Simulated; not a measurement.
`CO[CH2][ZnH]` + H–F → `F[CH2][ZnH]` + CH₃OH at 600 K and 1 bar (substitution at a C–O bond).

Program: an electronic-structure code. Geometries: PBE0-D4/def2-TZVP. ΔE: electronic, gas phase. CCSD(T)/CBS adds triple-zeta CCSD(T) − MP2 to the extrapolated MP2 energy (def2 sets, frozen cores). This one scheme is used for every species. Scalar relativity is left out up to krypton. One conformer a species, not always the lowest.

| species | CCSD(T)/CBS energy (Eh) | H − E (kJ/mol) | S (J/(mol·K)) |
| --- | --- | --- | --- |
| `CO[CH2][ZnH]` | -1933.21491 | 250.1 | 404.2 |
| H–F | -100.39570 | 42.3 | 194.0 |
| `F[CH2][ZnH]` | -1917.98456 | 129.1 | 341.2 |
| CH₃OH | -115.61712 | 163.6 | 277.3 |

H − E and S are ideal-gas, rigid-rotor, harmonic terms from PBE0-D4/def2-TZVP, for one conformer and one mirror image of each species. 1 Eh = 2625.50 kJ/mol, R = 8.31446 J/(mol·K).

**Question.** By hand: ΔE, ΔH, ΔS and ΔG.

**Answer.** ΔE = (-1917.98456) + (-115.61712) − (-1933.21491) − (-100.39570) = 0.00893 Eh = 23.4 kJ/mol. Δ(H − E) = 129.1 + 163.6 − 250.1 − 42.3 = 0.3, so ΔH = 23.7 kJ/mol. ΔS = 341.2 + 277.3 − 404.2 − 194.0 = 20.3 J/(mol·K). ΔG = 23.7 − 600 × (20.3)/1000 = 11.5 kJ/mol.

**Question.** By hand: the equilibrium constant, and the temperature at which ΔG would vanish if ΔH and ΔS stayed fixed.

**Answer.** log₁₀ K = −ΔG/(RT ln 10) = -1.0. ΔG = 0 at ΔH/ΔS = 1167 K.

TΔS isn't small against ΔH here. A doubt of 5 kJ/mol in ΔE shifts log₁₀ K by 0.4 here. Other conformers and mirror images would add mixing entropy, several J/(mol·K) or more a flexible species. These are equilibria of isolated gas molecules and say nothing of rates. Largest T1 diagnostic: 0.014 (customary marks: 0.02 for closed shells, 0.045 for open ones).

Wall times of runs on species here (2 to 10 atoms): PBE0-D4/def2-TZVP relaxation (4 runs), 0.76 to 25 s each; PBE0-D4/def2-TZVP vibrational analysis (4 runs), 1.2 to 98 s each. They ran on 2 to 4 threads of Arm Neoverse V2 or Intel Xeon Platinum 8175M (where recorded). Some hosts were shared, and the program was a development build.
